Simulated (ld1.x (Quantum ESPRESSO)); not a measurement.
## Building the TM potential for lanthanum (LDA (PZ), scalar-relativistic).

```json
{
 "Element": "La",
 "Generator": "ld1.x (Quantum ESPRESSO) 7.5",
 "Type": "norm-conserving Troullier–Martins (Kleinman–Bylander form)",
 "Functional": "LDA (PZ)",
 "Relativity": "scalar-relativistic",
 "Frozen core": "[Xe]",
 "Valence charge": "3",
 "Reference configuration": "4f0 5d1 6s1 6p0 (charge +1)",
 "Partial waves": "6s (bound): rc 3.80 bohr; 5d (bound): rc 2.90 bohr; 4f (bound, empty): rc 0.95 bohr; 6p (bound, empty): rc 4.20 bohr",
 "Local potential": "the p channel",
 "Core correction": "none"
}
```

Calculated quality:

| Property | Result |
| --- | --- |
| Cutoffs needed | 10 Ry and 15 Ry (the cutoffs (Ry, on a coarse ladder) from which the occupation-weighted sum of valence levels, in a spherical-Bessel basis at the reference potential, stays within 10 and 1 mRy of its value at 400 Ry) The cutoffs count occupied waves only; the empty 4f level needs 260 Ry at the loose tolerance. |
| Ghost test | no extra level below or beside the all-electron valence levels (s, d, f, p tested) (spherical-Bessel basis up to 400 Ry, 20 bohr box) |
| Configuration tests | 1 of 9 tests not solved or not reliable; not counted: 4f1 5d1 6s0 6p0 (solver errors, printed error -17.0 eV) |

Generation and tests took about 3.7 s on one core of a shared server CPU.
